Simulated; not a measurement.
The indium ion In3+, configuration [Kr] 4d10. All-electron calculation, scalar-relativistic Kohn-Sham, LDA (Slater exchange, Perdew-Wang correlation), spin-polarised, spherical densities, finite nucleus; Fermi nuclear charge, rms radius 4.6156 fm. Program: a radial shooting solver on a logarithmic mesh with Libxc functionals.

Normalised radial functions P(r) = r R(r), r in bohr:

r              5s
0.001355   0.0253
0.001792   0.0321
0.002372   0.0404
0.003138   0.0504
0.004152   0.0620
0.005494   0.0747
0.007269   0.0877
0.009618   0.0991
0.01273    0.1058
0.01684    0.1033
0.02228    0.0860
0.02948    0.0483
0.039     -0.0115
0.0516    -0.0858
0.06828   -0.1521
0.09034   -0.1724
0.1195    -0.1087
0.1582     0.0412
0.2093     0.2065
0.2769     0.2545
0.3664     0.0909
0.4847    -0.2101
0.6414    -0.3992
0.8486    -0.2569
1.123      0.1729
1.486      0.6131
1.966      0.7923
2.601      0.6430
3.441      0.3393
4.553      0.1099
6.025      0.0196

5s (empty): eigenvalue -33.387 eV, 4 radial nodes at r = 0.0372, 0.148, 0.401, 1.02 bohr, <r> = 2.20 bohr, 90 % of the charge inside 3.16 bohr.

The run behind this needed 0.26 s on one thread (processor not recorded).
